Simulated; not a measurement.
Reaction (formal exchange of groups at a Te–C bond): `N=C[Te][SiH3]` + `CCl` → `[SiH3][Te]CCl` + `C=N`

Program: an electronic-structure code. Geometries: PBE0-D4/def2-TZVP. ΔE: electronic, gas phase. CCSD(T)/CBS adds triple-zeta CCSD(T) − MP2 to the extrapolated MP2 energy (def2 sets, frozen cores). This one scheme is used for every species. DFT in def2-TZVPP. B3LYP here is the variant with VWN-RPA as its local correlation; programs differ in this. def2 core potentials past Kr. For Te outer-core shells are correlated without core-valence functions, which leaves a few kJ/mol of doubt a bond. Each species was taken in one conformer, which may not be the lowest.

```
             level  ΔE (kJ/mol)  difference from CCSD(T)/CBS
            PBE-D4         41.1                         15.7
         r2SCAN-D4         41.8                         16.4
           PBE0-D4         34.2                          8.8
           ωB97M-V         25.9                          0.5
               PBE         41.3                         15.9
            r2SCAN         41.9                         16.5
             B3LYP         34.1                          8.7
     HF/def2-TZVPP         19.3                         -6.1
    MP2/def2-TZVPP         27.9                          2.5
   CCSD/def2-TZVPP         24.1                         -1.3
     HF/def2-QZVPP         19.4                         -6.0
    MP2/def2-QZVPP         26.8                          1.4
SCS-MP2/def2-QZVPP         23.9                         -1.5
      HF/CBS(def2)         19.4                         -6.0
     MP2/CBS(def2)         26.0                          0.6
    CCSD/CBS(def2)         22.2                         -3.2
       CCSD(T)/CBS         25.4                            0
```

Largest T1 diagnostic among the species: 0.014.

From PBE to PBE0 (25 % exact exchange), in def2-TZVPP and without D4, ΔE moves by −6.9 kJ/mol. In def2-TZVPP, CCSD(T) changes the Hartree–Fock value by +8.1 kJ/mol (the triples alone add +3.2 kJ/mol) and MP2 changes it by +8.6 kJ/mol.

CCSD(T)/CBS has its own doubt, a few kJ/mol and more with outer-core shells, so smaller differences from it don't rank the levels.

Wall-clock times of runs on species here (5 to 9 atoms): PBE-D4/def2-TZVPP single point (4 runs), 1.2 to 2.6 s each on 2 to 4 threads; r2SCAN-D4/def2-TZVPP single point (4 runs), 2.2 to 5.5 s each on 2 to 4 threads; wB97M-V/def2-TZVPP single point (4 runs), 3.5 to 13 s each on 2 to 4 threads; MP2/def2-QZVPP single point (2 runs), 12 to 20 s each on 4 threads; PBE0-D4/def2-TZVP relaxation (4 runs), 6.5 to 52 s each on 2 to 4 threads; CCSD(T)/def2-TZVPP single point (4 runs), 2.5 s to 2.9 min each on 2 to 4 threads. They ran on Arm Neoverse V1 or Arm Neoverse V2 (where recorded). Some hosts were shared with other jobs. The program was a development build.
